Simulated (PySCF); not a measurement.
Isomers C$_{7}$H$_{9}$N:

A. SMILES C=CC(C=C)=CN=C
B. `[C@H]12[C@H](C[C@H](C#N)C1)C2`
C. o-toluidine (SMILES Cc1ccccc1N)

Spectrum 1. ¹³C{¹H} NMR (computed): δ 150.2 (C), 135.9 (CH), 133.0 (CH), 123.8 (C), 122.5 (CH), 117.3 (CH), 20.1 (CH3).

Spectrum 2. ¹³C{¹H} NMR (computed): δ 152.8 (CH2), 149.7 (C), 145.2 (CH), 142.7 (CH), 141.4 (CH), 129.9 (CH2), 126.8 (CH2).

Spectrum 3. ¹³C{¹H} NMR (computed): δ 127.0 (C), 38.5 (CH2), 23.4 (CH), 20.9 (CH), 8.8 (CH2).

Single conformer, isolated molecule, equivalent nuclei averaged, non-relativistic Hamiltonian. Coordinates at the GFN2-xTB level; shieldings: GIAO PBE0/pcSseg-1; PySCF 2.14.

Referencing at the same level of theory: ¹³C against TMS. Shifts are as computed. Against solution values, carbons near 30 ppm lie about +3 ppm off and those near 130 ppm about +5 ppm (rms about the fit 2.1 ppm; single classes can miss by 10 ppm). Of 1328 compounds with measured shifts, 309 miss one by over three times the rms of a fit or turn the order of signals round; such compounds aren't used in these exercises. Signals without a measured value on file couldn't be tested in this way; 1H shifts scatter by 0.2 ppm about their fit, and single ones miss by 0.5 ppm.

Which spectrum belongs to which compound?

Answers

1–C, 2–A, 3–B.

- Spectrum 1 (C): 7 ¹³C signals; δC 150.2 is an aromatic carbon bearing nitrogen; δC 135.9 is an aromatic CH.
- Spectrum 2 (A): 7 ¹³C signals; δC 149.7 is a fully substituted alkene carbon; δC 145.2 is an alkene CH.
- Spectrum 3 (B): 5 ¹³C signals; δC 127.0 is a nitrile carbon; δC 38.5 is an sp3 CH2 in a ring.

Run times: 3 timed runs behind this (PBE0/pcSseg-1 NMR shielding; inputs of 17 atoms) took 14 to 31 s of wall time each, on one thread of AMD EPYC 9R45 or Arm Neoverse V1. The hosts were shared with other jobs, which can slow a run.
